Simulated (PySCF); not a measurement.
C2H5S (SMILES [CH2]CS), doublet, at a GFN2-xTB geometry. Base run: B3LYP/6-31G in PySCF.

PySCF was given this input:
```python
from pyscf import gto, scf, dft

mol = gto.Mole()
mol.atom = '''
    C     1.61539525    0.63943463   -0.03512315
    C     0.21878868    0.89346518    0.00021965
    S    -0.81137019   -0.79030408    0.02102048
    H    -1.99136572   -0.17871072   -0.04841009
    H    -0.12927624    1.36835515    0.91318129
    H    -0.17336809    1.36397293   -0.89715921
    H     2.16151512    0.45934979    0.87196639
    H     2.10931445    0.43449933   -0.96648507
'''
mol.basis = '6-31g'
mol.spin = 1
mol.verbose = 5
mol.build()

mf = dft.UKS(mol)
mf.xc = 'b3lyp'
mf.kernel()
mf.analyze()
```

The base run was repeated with changes; each row names its change, and settings that it needs were set with it.

| change | E (Eh) | HOMO (eV) | dipole (D) | <S^2> | core-seconds (rough) |
|---|---|---|---|---|---|
| base | -477.29393 | -5.92 | 2.11 | 0.756 | 4 |
| functional = tpss | -477.31710 | -5.10 | 2.13 | 0.756 | 7 |
| functional = blyp; dispersion = d3zero | -477.22484 | -4.70 | 2.07 | 0.754 | 3 |
| functional = b97m_v | -477.17203 | -5.24 | 2.12 | 0.756 | 200 |
| functional = bp86 | -477.31494 | -5.03 | 2.10 | 0.754 | 3 |
| functional = wb97x_v | -477.18162 | -8.44 | 2.18 | 0.759 | 200 |
| functional = mn15 | -477.01849 | -6.60 | 2.20 | 0.757 | 5 |
| functional = scan | -477.26895 | -5.46 | 2.19 | 0.760 | 7 |
| functional = blyp; dispersion = d3bj | -477.23224 | -4.70 | 2.07 | 0.754 | 3 |
| functional = mn12l | -477.09844 | -5.15 | 2.22 | 0.758 | 5 |
| functional = camb3lyp | -477.22748 | -7.50 | 2.15 | 0.759 | 7 |
| functional = blyp | -477.22117 | -4.70 | 2.07 | 0.754 | 3 |
| functional = pbe0 | -477.03405 | -6.28 | 2.16 | 0.758 | 4 |

Total energies compare only within one method and basis.

Open shells are given as the SCF converged; they aren't shown to be the lowest states, and a large step between rows can be another state.
